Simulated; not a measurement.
Nudged elastic band run: BFH$_{4}$O$_{2}$

input.yaml

```yaml
crystal:
  periodic: [false, false, false]
  atoms:
    - { symbol: B, position_ang: [-0.123532, -0.168481, -0.052265] }
    - { symbol: F, position_ang: [-0.205219, -0.879209, 1.103183] }
    - { symbol: O, position_ang: [1.085857, -0.149779, -0.696544] }
    - { symbol: H, position_ang: [1.757619, -0.612931, -0.1778] }
    - { symbol: H, position_ang: [-1.124722, 0.093133, -0.664059] }
    - { symbol: O, position_ang: [-0.020596, 1.693777, 0.949539] }
    - { symbol: H, position_ang: [0.870979, 1.967304, 0.68766] }
    - { symbol: H, position_ang: [0.071513, 1.400887, 1.868785] }
basis:
  gaussian: { orbitals: def2-SVP }
hamiltonian:
  xc: r2scan
  dispersion: d4
neb:
  order_check: false
  images: 1
  f_tol: 0.03
  max_iterations: 60
  climbing: false
  final_atoms:
    - { symbol: B, position_ang: [0.21049628, 0.41792497, -0.25652693] }
    - { symbol: F, position_ang: [-0.55942196, -0.22355086, 2.40739456] }
    - { symbol: O, position_ang: [1.46482594, 0.03321987, -0.59697477] }
    - { symbol: H, position_ang: [1.48511566, -0.76274844, -1.14112001] }
    - { symbol: H, position_ang: [-0.79282269, -0.13372388, -0.62863726] }
    - { symbol: O, position_ang: [0.07290141, 1.52526034, 0.54587892] }
    - { symbol: H, position_ang: [0.93829402, 1.90713495, 0.76076123] }
    - { symbol: H, position_ang: [-0.50748966, 0.58118406, 1.92772325] }
  initial_path:
    images:
      - { positions_ang: [[-0.123532, -0.168481, -0.052265], [-0.205219, -0.879209, 1.103183], [1.085857, -0.149779, -0.696544], [1.757619, -0.612931, -0.1778], [-1.124722, 0.093133, -0.664059], [-0.020596, 1.693777, 0.949539], [0.870979, 1.967304, 0.68766], [0.071513, 1.400887, 1.868785]] }
      - { positions_ang: [[0.01944657, -0.00358578, -0.01026336], [-0.07742099, 0.02043036, 1.6567519], [1.27935373, -0.02128343, -0.64305951], [1.58094904, -0.97715024, -0.76694078], [-0.9747803, -0.00576322, -0.66407024], [0.07601074, 1.62449554, 0.50973368], [0.42042245, 1.66356371, 1.45844488], [-0.01208225, 1.04399407, 1.47790241]] }
      - { positions_ang: [[0.21049628, 0.41792497, -0.25652693], [-0.55942196, -0.22355086, 2.40739456], [1.46482594, 0.03321987, -0.59697477], [1.48511566, -0.76274844, -1.14112001], [-0.79282269, -0.13372388, -0.62863726], [0.07290141, 1.52526034, 0.54587892], [0.93829402, 1.90713495, 0.76076123], [-0.50748966, 0.58118406, 1.92772325]] }
```

Run as:

```bash
$ dft run input.yaml --threads 2 --pin off --max-ram 3072MiB --backend cpu --events-out ev --progress --plain --runs-dir out
```

Output, in part (warnings, iteration lines, the closing report on the highest movable image, with atoms numbered from 0):

```
NEB end point (image 0): max|allowed force component| = 2.100e-2 eV/Å (the criterion of neb.relax_end_points is 1.000e-2)
NEB end point (image 2): max|allowed force component| = 1.242e-2 eV/Å (the criterion of neb.relax_end_points is 1.000e-2)
NEB iter   1: max|band force component| = 8.968e0 eV/Å  barrier→ = 5.8292 eV  barrier← = 5.7167 eV  Δτ_max = 0.2000 Å  (76 SCF iters)
NEB iter   2: max|band force component| = 3.522e0 eV/Å  barrier→ = 3.0083 eV  barrier← = 2.8958 eV  Δτ_max = 0.1985 Å  (34 SCF iters)
NEB iter   3: max|band force component| = 2.254e0 eV/Å  barrier→ = 1.9912 eV  barrier← = 1.8786 eV  Δτ_max = 0.1952 Å  (33 SCF iters)
NEB iter   4: max|band force component| = 1.024e0 eV/Å  barrier→ = 1.2160 eV  barrier← = 1.1034 eV  Δτ_max = 0.1955 Å  (34 SCF iters)
NEB iter   5: max|band force component| = 1.025e0 eV/Å  barrier→ = 0.8853 eV  barrier← = 0.7727 eV  Δτ_max = 0.1075 Å  (34 SCF iters)
NEB iter   6: max|band force component| = 6.393e-1 eV/Å  barrier→ = 0.7753 eV  barrier← = 0.6628 eV  Δτ_max = 0.1484 Å  (27 SCF iters)
NEB iter   7: max|band force component| = 2.083e0 eV/Å  barrier→ = 0.7595 eV  barrier← = 0.6469 eV  Δτ_max = 0.0745 Å  (33 SCF iters)
NEB iter   8: max|band force component| = 1.722e0 eV/Å  barrier→ = 0.6728 eV  barrier← = 0.5602 eV  Δτ_max = 0.0774 Å  (28 SCF iters)
NEB iter   9: max|band force component| = 5.795e-1 eV/Å  barrier→ = 0.4857 eV  barrier← = 0.3732 eV  Δτ_max = 0.1540 Å  (28 SCF iters)
NEB iter  10: max|band force component| = 5.956e-1 eV/Å  barrier→ = 0.3358 eV  barrier← = 0.2233 eV  Δτ_max = 0.0767 Å  (32 SCF iters)
NEB iter  11: max|band force component| = 3.853e-1 eV/Å  barrier→ = 0.2551 eV  barrier← = 0.1426 eV  Δτ_max = 0.0764 Å  (27 SCF iters)
NEB iter  12: max|band force component| = 1.886e-1 eV/Å  barrier→ = 0.2081 eV  barrier← = 0.0956 eV  Δτ_max = 0.0606 Å  (27 SCF iters)
NEB iter  13: max|band force component| = 1.150e-1 eV/Å  barrier→ = 0.1792 eV  barrier← = 0.0667 eV  Δτ_max = 0.0127 Å  (27 SCF iters)
NEB iter  14: max|band force component| = 1.302e-1 eV/Å  barrier→ = 0.1772 eV  barrier← = 0.0646 eV  Δτ_max = 0.0046 Å  (27 SCF iters)
NEB iter  15: max|band force component| = 2.626e-2 eV/Å  barrier→ = 0.1772 eV  barrier← = 0.0647 eV  Δτ_max = 0.0000 Å  (54 SCF iters)
Total energy: -7545.66367136 eV, -277.2980252879 hartree
Atom 0 at     0.064913    -0.022425     0.208168 Å, force    -0.150931    -0.350295     0.286523 eV/Å
Atom 1 at    -0.271216    -0.464585     1.530701 Å, force     0.315127    -0.312839    -0.702920 eV/Å
Atom 2 at     1.386421    -0.211692    -0.193685 Å, force    -0.177417    -0.131237     0.122216 eV/Å
Atom 3 at     1.419336    -0.572639    -1.090292 Å, force     0.042296     0.165515     0.246398 eV/Å
Atom 4 at    -0.817891    -0.152680    -0.611508 Å, force    -0.111843    -0.007622     0.036472 eV/Å
Atom 5 at    -0.012412     1.631984     0.713213 Å, force    -0.113624     0.067590     0.179513 eV/Å
Atom 6 at     0.923817     1.834481     0.891964 Å, force    -0.063823     0.015372     0.013563 eV/Å
Atom 7 at    -0.381070     1.302256     1.569938 Å, force     0.260215     0.553518    -0.181764 eV/Å
Dipole moment:     0.186352     0.464738    -0.032046 e Å
```

It converged. No image climbed, so the highest image needn't sit at the top of the path. A band with more images between the same ends climbed to 0.77 eV, so this one has probably stepped over the top. So few images can step over the top or miss a turn of the path. The orbitals stay closed-shell, which can raise the energy where a bond breaks towards radicals; this wasn't checked here.

Final band (atoms are numbered from 1 in the order of the input):

```tsv
image	path coordinate (Å)	energy (kcal/mol)	B1–F2 (Å)	O6–H8 (Å)	B1–O6 (Å)
0	0.00	0.0	1.36	0.97	2.12
1	1.52	4.1	1.43	0.99	1.73
2	3.04	2.6	2.85	1.77	1.37
```

Time of the run: 10 s on 2 threads of AMD EPYC 9R45 96-Core Processor (Zen 5), with other jobs on the host, peak memory 0.17 GiB.
